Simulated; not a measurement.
Reactions of C₂H₇FGeSi, SMILES `C=C[SiH](F)[GeH3]`.

Calculated with an electronic-structure code (gas phase, PBE0-D4/def2-TZVP geometries, no zero-point term in ΔE). CCSD(T)/CBS is the MP2 limit (def2-TZVPP, def2-QZVPP) plus CCSD(T) − MP2 in def2-TZVPP, frozen cores. This one scheme is used for every species, atoms too. DFT in def2-TZVPP. Open shells (•) are unrestricted, without spin–orbit coupling. Spin–orbit coupling would lower the free atoms: a little for C, F, Si; clearly for Ge. Bonds to Ge are less sure, by a few kJ/mol each and by 10 to 20 or more in all where they break to atoms, as the def2 sets lack core-valence functions. Scalar relativity is left out up to krypton. Each species was taken in one conformer, which may not be the lowest.

| reaction | ωB97M-V (kJ/mol) | CCSD(T)/CBS(def2) (kJ/mol) |
| --- | --- | --- |
| `C=C[SiH](F)[GeH3]` + BH₃ → `B[SiH](F)C=C` + GeH₄ | 30 | 31 |
| `C=C[SiH](F)[GeH3]` + H₂ → `C=C[SiH2][GeH3]` + H–F | 112 | 107 |
| `C=C[SiH](F)[GeH3]` + HCl → `F[SiH](Cl)[GeH3]` + `C=C` | -98 | -96 |
| `C=C[SiH](F)[GeH3]` + `C=CBC=C` → `C=CB(C=C)C=C` + `F[SiH2][GeH3]` | -2 | -4 |
| `C=C[SiH](F)[GeH3]` → 2 C• + F• + Ge• + 7 H• + Si• | 4251 | 4269 |
| `C=C[SiH](F)[GeH3]` + CH₄ → `C[SiH](F)[GeH3]` + `C=C` | 6 | 7 |
| `C=C[SiH](F)[GeH3]` + `CCOC=O` → `C=CC(=O)OCC` + `F[SiH2][GeH3]` | 10 | 11 |
| `C=C[SiH](F)[GeH3]` + `S[SiH2]Cl` → `C=C[SiH](F)S[SiH2]Cl` + GeH₄ | -72 | -69 |
| `C=C[SiH](F)[GeH3]` + H₂ → `F[SiH2][GeH3]` + `C=C` | -10 | -10 |
| `C=C[SiH](F)[GeH3]` + `[AlH3]` → `F[SiH]([AlH2])[GeH3]` + `C=C` | 14 | 7 |

Largest T1 diagnostic: 0.014, for `CCOC=O`.

Wall times of runs on species here (2 to 16 atoms): PBE0-D4/def2-TZVPP single point (21 runs), 0.05 to 19 s each on 2 to 4 threads, plus one NVIDIA H100 GPU for 4 of the runs; MP2/def2-QZVPP single point (12 runs), 4.9 to 34 s each on 2 to 4 threads, plus one NVIDIA H100 GPU for 3 of the runs. They ran on various AMD EPYC, Arm Neoverse and Intel Xeon processors (where recorded). Some hosts and some GPUs were shared, and the program was a development build.
